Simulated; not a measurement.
Question: Coulomb parameter of the 5d shell of the lutetium ion Lu+ in the model configuration [Xe] 4f14 5d0.5 6s1.5, as a second difference U = [E(n + 0.5) + E(n - 0.5) - 2 E(n)] / (0.5)^2 with all orbitals relaxed. "Bare": the charge of the atom changes with n. "Screened": the 6s shell takes up the change at fixed total charge, which measures U(5d,5d) + U(6s,6s) - 2 U(5d,6s). All-electron calculation, scalar-relativistic Kohn-Sham, PBEsol, spin-unpolarised, spherical densities, point nucleus. Program: a radial shooting solver on a logarithmic mesh with Libxc functionals. Estimate both.

Answer: U(bare) = 8.256 eV, U(screened by 6s) = 0.472 eV, against the Slater integral F0(5d,5d) = 10.234 eV with frozen orbitals.

Cost: 5 timed runs behind this needed 0.16 to 0.18 s of wall time each (median 0.17 s), on one thread (processor not recorded).
